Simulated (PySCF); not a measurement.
Ranking problems on computed properties.

Each SMILES stands for a single optimised conformer of the isolated species (atoms past krypton carry core potentials, spin–orbit coupling is left out); the electronic structure was computed with PySCF and density fitting.

Dipoles, sizes and rotational constants follow the conformer. The torsions of the flexible species, by atom-mapped SMILES:
- `[CH3:1][CH2:2][CH2:3][C@:4]([CH3:5])([CH2:6][CH3:7])[O:8][CH3:9]`: C1–C2–C3–C4 171°, C2–C3–C4–C5 -177°, C3–C4–C6–C7 178°, C3–C4–O8–C9 -67°
- `[CH3:1][S:2][Si:3]([S:4][CH3:5])([S:6][CH3:7])[S:8][CH3:9]`: C1–S2–Si3–S4 180°, S2–Si3–S4–C5 58°, S2–Si3–S6–C7 179°, S2–Si3–S8–C9 61°
- `[CH2:1]=[CH:2][C:3]1=[CH:4][CH:5]=[CH:6][CH:7]=[CH:8][C:9]1=[CH2:10]`: C1–C2–C3–C4 173°

**Question.** Rank by lowest triplet excitation (Tamm–Dancoff), highest first (TDA wB97X-D/def2-SVPD at PBE0-D3(BJ)/def2-SVP geometries).
A. `CS[Si](SC)(SC)SC`
B. `N#[C][Cu]<-[C-]#[O+]`
C. `C=CC1=CC=CC=CC1=C`
D. `Brc1ccno1`
E. `CCC[C@](C)(CC)OC`

**Answer.** E (7.41 eV), A (5.36 eV), D (4.22 eV), B (4.10 eV), C (2.15 eV).

**Question.** Give the two extremes of that set in kJ/mol.

**Answer.** `C=CC1=CC=CC=CC1=C`: 207 kJ/mol; `CCC[C@](C)(CC)OC`: 715 kJ/mol.

**Question.** Rank by static isotropic polarisability, lowest first (wB97X-D/def2-SVPD at PBE0-D3(BJ)/def2-SVP geometries).
A. `CS[Si](SC)(SC)SC`
B. `C=[CH][In]([Cl])[Cl]`
C. `N#[C][Cu]<-[C-]#[O+]`
D. `[O+]#[C-]->[Pt](<-[C-]#[O+])(<-[C-]#[O+])<-[C-]#[S+]`
E. `Brc1ccno1`
F. `C1C=CC(=C)C(=CC=1)C=C`

**Answer.** C (49.5 au), E (64.0 au), B (87.9 au), D (123.2 au), F (127.9 au), A (157.6 au).

**Question.** Give the two extremes of that set as polarisability volumes in Å³.

**Answer.** `N#[C][Cu]<-[C-]#[O+]`: 7.33 Å³; `CS[Si](SC)(SC)SC`: 23.36 Å³.

**Question.** Rank by lowest singlet excitation, lowest first (TDDFT wB97X-D/def2-SVPD at PBE0-D3(BJ)/def2-SVP geometries).
A. `BrC1=CC=NO1`
B. `C=[CH][In]([Cl])[Cl]`
C. `C1(C=CC=CC=C1C=C)=C`
D. `[O+]#[C-]->[Pt](<-[C-]#[O+])(<-[C-]#[O+])<-[C-]#[S+]`
E. `CCC[C@](C)(CC)OC`

**Answer.** C (3.30 eV), D (3.81 eV), B (5.77 eV), A (6.00 eV), E (7.46 eV).

**Question.** By how much do the two ends of that ranking differ?

**Answer.** By 4.16 eV, between `CCC[C@](C)(CC)OC` and `C=CC1=CC=CC=CC1=C`.

**Question.** Rank by electronic spatial extent ⟨r²⟩ about the centre of nuclear charge, lowest first (wB97X-D/def2-SVPD at PBE0-D3(BJ)/def2-SVP geometries).
A. `CS[Si](SC)(SC)SC`
B. `CCC[C@](C)(CC)OC`
C. `C=CC1=CC=CC=CC1=C`
D. `Brc1ccno1`
E. `N#[C][Cu]<-[C-]#[O+]`

**Answer.** E (718 bohr²), D (864 bohr²), C (1432 bohr²), B (1572 bohr²), A (2545 bohr²).

**Question.** Give the two extremes of that set in Å².

**Answer.** `N#[C][Cu]<-[C-]#[O+]`: 201 Å²; `CS[Si](SC)(SC)SC`: 713 Å².

**Question.** Rank by vertical ionisation energy, highest first (ΔSCF wB97X-D/def2-SVPD at PBE0-D3(BJ)/def2-SVP geometries).
A. `C=CC1=CC=CC=CC1=C`
B. `S(C)[Si](SC)(SC)SC`
C. `[O+]#[C-]->[Pt](<-[C-]#[O+])(<-[C-]#[O+])<-[C-]#[S+]`
D. `Brc1ccno1`
E. `CCC[C@](C)(CC)OC`

**Answer.** D (9.80 eV), E (9.26 eV), C (8.98 eV), B (8.85 eV), A (7.44 eV).

**Question.** Rank by HOMO energy, lowest first (wB97X-D/def2-SVPD at PBE0-D3(BJ)/def2-SVP geometries).
A. `C=[CH][In]([Cl])[Cl]`
B. `o1c(Br)ccn1`
C. `[O+]#[C-]->[Pt](<-[C-]#[O+])(<-[C-]#[O+])<-[C-]#[S+]`
D. `CS[Si](SC)(SC)SC`
E. `C=CC1=CC=CC=CC1=C`

**Answer.** A (-10.46 eV), B (-9.49 eV), C (-9.09 eV), D (-8.79 eV), E (-7.45 eV).

Cost: 7 timed runs behind this (TDDFT wB97X-D/def2-SVPD; inputs of 5 to 27 atoms) took 14 s to 9.5 min of wall time each (median 3.5 min), on one thread of Arm Neoverse V1 or Intel Xeon 6975P-C (where recorded). Some hosts were shared with other jobs.
